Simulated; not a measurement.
`CCCCCCCCCCCCCCB(O)O` with charge +1. The state is a doublet with charge 1. Geometry r2SCAN-D4/def2-SVP, that of the neutral singlet.

Cartesian coordinates in Å:
```
C 6.3610 -4.5200 -1.4306
C 5.8635 -3.0830 -1.3264
C 4.3721 -2.9816 -1.0140
C 3.8750 -1.5415 -0.9022
C 2.3665 -1.3941 -0.6918
C 1.8526 -1.9686 0.6287
C 0.3443 -1.8188 0.8396
C -0.1474 -0.3779 0.9656
C -1.6413 -0.2743 1.2604
C -2.1417 1.1615 1.3920
C -3.6420 1.2574 1.6599
C -4.1517 2.6780 1.9142
C -3.8817 3.6805 0.7874
C -4.4662 3.2978 -0.5746
B -4.2520 4.3640 -1.7348
O -3.5357 5.5117 -1.5591
O -4.7702 4.1871 -2.9870
H 5.8300 -5.0686 -2.2264
H 6.1959 -5.0683 -0.4881
H 7.4378 -4.5643 -1.6573
H 6.0735 -2.5459 -2.2701
H 6.4334 -2.5466 -0.5449
H 3.7966 -3.5065 -1.8015
H 4.1664 -3.5297 -0.0760
H 4.4099 -1.0353 -0.0755
H 4.1619 -0.9971 -1.8208
H 2.1088 -0.3221 -0.7510
H 1.8307 -1.8805 -1.5303
H 2.1083 -3.0410 0.6859
H 2.3896 -1.4845 1.4677
H 0.0540 -2.3712 1.7522
H -0.1914 -2.3143 0.0071
H 0.4207 0.1325 1.7675
H 0.0729 0.1820 0.0383
H -2.2080 -0.7863 0.4588
H -1.8724 -0.8297 2.1895
H -1.8866 1.7141 0.4682
H -1.5896 1.6697 2.2065
H -4.1914 0.8056 0.8128
H -3.8908 0.6326 2.5371
H -5.2407 2.6388 2.1005
H -3.6974 3.0606 2.8468
H -2.7888 3.8293 0.6877
H -4.2910 4.6610 1.0972
H -5.5509 3.0941 -0.4706
H -4.0345 2.3365 -0.9167
H -3.1937 5.5912 -0.6615
H -5.2681 3.3657 -3.0604
```

LC-ωPBE has ω = 0.4 bohr⁻¹. Single mean-field runs in def2-TZVP are fitted with def2-universal-jkfit. At PBE-D4/def2-TZVP the gap within one spin of the charge 1 doublet nearly closes, so an electron or hole may be smeared out by delocalisation error.

**Question.** Estimate the α-spin orbital energies around the gap (eV) with PBE-D4/def2-TZVP, PBE0-D4/def2-TZVP, LC-ωPBE/def2-TZVP.

**Answer.** 
```
orbital  PBE-D4/def2-TZVP  PBE0-D4/def2-TZVP  LC-ωPBE/def2-TZVP
 HOMO−5            -10.73             -12.25             -15.01
 HOMO−4            -10.66             -12.12             -14.59
 HOMO−3            -10.64             -12.08             -14.39
 HOMO−2            -10.61             -12.07             -14.23
 HOMO−1            -10.58             -11.99             -14.14
   HOMO            -10.52             -11.89             -13.86
   LUMO             -3.18              -2.38              -0.75
 LUMO+1             -2.97              -1.90              -0.24
 LUMO+2             -2.53              -1.76              -0.08
 LUMO+3             -2.52              -1.68              -0.02
 LUMO+4             -2.33              -1.52               0.34
 LUMO+5             -2.23              -1.48               0.56
 β HOMO            -10.37             -11.27             -13.85
 β LUMO            -10.36             -10.77             -10.29
```

Wall times with 48 atoms in the input: PBE-D4/def2-TZVP single point, 9.5 s; PBE0-D4/def2-TZVP single point, 12 s; LC-wPBE/def2-TZVP single point, 13 s. They ran on one NVIDIA H100 GPU, with 2 threads of AMD EPYC 7R13. Launch command: `dft run in.yaml --threads 2 --pin off --events-out ev --progress --plain --max-ram 32768MiB --backend cuda --devices 0, --max-vram 18GiB`. This isn't a like-for-like benchmark. The hosts and some GPUs were shared, and the program was a development build.
